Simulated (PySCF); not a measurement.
Molecule: SMILES C[C@@H]1C(=O)CC(=O)[C@@H]1F, C6H7FO2.

Bonds (- single, = double, # triple, : aromatic): C1-C2, C2-C3, C3=O4, C3-C5, C5-C6, C6=O7, C6-C8, C8-F9, C8-C2. C1 carries H10, H11, H12; C2 carries H13; C5 carries H14, H15; C8 carries H16. Stereochemistry as in C[C@@H]1C(=O)CC(=O)[C@@H]1F. H14 is cis to C1 on the ring; H15 is trans to C1 on the ring.

Frames of a GFN2-xTB Langevin trajectory at 200 K; GIAO PBE0/pcSseg-1 shieldings in PySCF, gas phase, non-relativistic; equivalent atoms averaged within each frame.

Chemical shifts δ = σref − σ; ¹³C (186.93 ppm), ¹H (31.72 ppm) against TMS; H2O for ¹⁷O (336.08 ppm); ¹⁹F (170.95 ppm) vs CFCl3, all at this level. The references are static minima.

Problem. How do the shifts (ppm) fluctuate along the trajectory?

Solution. 
```tsv
time (fs)	C3	C6	C8	C2	C5	C1	O7	O4	F9	H16
250	211.4	208.5	98.9	55.1	48.5	12.0	678.8	647.2	-214.5	4.72
425	223.0	213.1	99.3	53.5	47.7	9.1	685.0	698.1	-216.4	4.49
625	218.3	219.3	98.1	57.1	50.6	6.6	743.6	670.0	-229.2	5.23
800	219.7	211.3	100.8	56.7	49.9	5.5	688.3	696.8	-222.7	4.45
1000	219.5	211.1	96.2	55.1	48.1	9.0	710.3	675.9	-206.9	5.17
mean of frames	218.4	212.7	98.7	55.5	49.0	8.4	701.2	677.6	-217.9	4.81
standard deviation	4.3	4.1	1.7	1.4	1.2	2.5	26.5	21.1	8.5	0.37
```

5 frames give an uncertainty of the mean of about the standard deviation over 2.2 at best, since frames this close in time may not be independent; classical motion lacks zero-point vibration, and the reference would need the same averaging.

Time and hardware: 5 timed runs behind this (PBE0/pcSseg-1 NMR shielding; inputs of 16 atoms) needed 25 to 37 s of wall time each (median 29 s), on one thread of Arm Neoverse V2. The hosts were shared, so the times are rough.
